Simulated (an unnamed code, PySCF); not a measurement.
Energy differences in one family of gas-phase species

Each structure stands at its B3LYP-D3(BJ)/def2-TZVP stationary point, reached from a drawn start (curvature not checked).

(1), FH5OSi (SMILES F[SiH3].O) (charge 0, multiplicity 1):
```xyz
8

Si    -0.01990    -0.05615     1.08071
F      0.08057    -0.12479     2.69350
H      1.37379    -0.03933     0.59333
H     -0.73947     1.19224     0.77034
H     -0.74750    -1.26822     0.66482
O     -0.25680     0.06900    -1.66189
H      0.11399     0.87945    -2.02764
H      0.19531    -0.65220    -2.11306
```

(2), HF (SMILES F) (charge 0, multiplicity 1):
```xyz
2

F      0.000     0.000     0.462
H      0.000     0.000    -0.462
```

(3), H4OSi (SMILES O[SiH3]) (charge 0, multiplicity 1, Z-matrix in Å and degrees):
```
Si
O 1 1.6534
H 2 0.9587 1 118.61
H 1 1.4799 2 109.46 3 -120.42
H 1 1.4799 4 108.83 2 119.60
H 1 1.4846 4 109.30 5 119.30
```

(4), ClH5OSi (SMILES O.[SiH3]Cl) (charge 0, multiplicity 1):
| atom | x (Å) | y (Å) | z (Å) |
|---|---|---|---|
| Si | -0.0249 | -0.0500 | 1.0455 |
| Cl | 0.0818 | -0.1310 | 3.1292 |
| H | 1.3705 | -0.0371 | 0.5716 |
| H | -0.7390 | 1.1951 | 0.7201 |
| H | -0.7494 | -1.2595 | 0.6240 |
| O | -0.2410 | 0.0672 | -1.7451 |
| H | 0.1152 | 0.8738 | -2.1331 |
| H | 0.1868 | -0.6585 | -2.2123 |

(5), HCl (SMILES Cl) (charge 0, multiplicity 1):
```xyz
2

Cl     0.000     0.000     0.641
H      0.000     0.000    -0.641
```

(6), BrH5OSi (SMILES O.[SiH3]Br) (charge 0, multiplicity 1):
```xyz
8

Si    -0.028    -0.044     1.020
Br     0.076    -0.127     3.277
H      1.371    -0.024     0.562
H     -0.750     1.196     0.696
H     -0.743    -1.261     0.605
O     -0.233     0.062    -1.765
H      0.119     0.866    -2.163
H      0.188    -0.668    -2.232
```

(7), HBr (SMILES Br) (charge 0, multiplicity 1, Z-matrix in Å and degrees):
```
Br
H 1 1.4248
```

```
step                    quantity  PBE/def2-TZVPPD (eV)  r2SCAN/def2-TZVPPD (eV)  B3LYP-D3(BJ)/def2-TZVPPD (eV)  PBE0/def2-TZVPPD (eV)  wB97M-V/def2-TZVPPD (eV)
---------------  ---------------  --------------------  -----------------------  -----------------------------  ---------------------  ------------------------
(1) → (2) + (3)  reaction energy                 0.609                    0.661                          0.648                  0.603                     0.662
(4) → (5) + (3)  reaction energy                 0.316                    0.294                          0.278                  0.306                     0.307
(6) → (7) + (3)  reaction energy                 0.307                    0.274                          0.258                  0.301                     0.289
```

Right side less left side. No zero-point or thermal terms; no spin–orbit coupling. One arrangement of each flexible species, with no search for the lowest. No counterpoise correction.

Programs: unnamed code (Gaussian orbitals); PySCF for the D3/D4 terms. All values are computed, each at the level named.

At wB97M-V/def2-TZVPPD the steps run from 0.289 ((6) → (7) + (3)) to 0.662 eV ((1) → (2) + (3)); 0 of 3 are downhill as written. PBE/def2-TZVPPD, r2SCAN/def2-TZVPPD, B3LYP-D3(BJ)/def2-TZVPPD, PBE0/def2-TZVPPD give the same order. No level here is sure enough to rank the others by; between PBE/def2-TZVPPD and wB97M-V/def2-TZVPPD the widest gap is -0.053 eV, for (1) → (2) + (3).

The steps were written down ahead of the runs, not picked by their results: 3 of 3 stand here.

The unnamed code is a quantum-chemistry and plane-wave program.
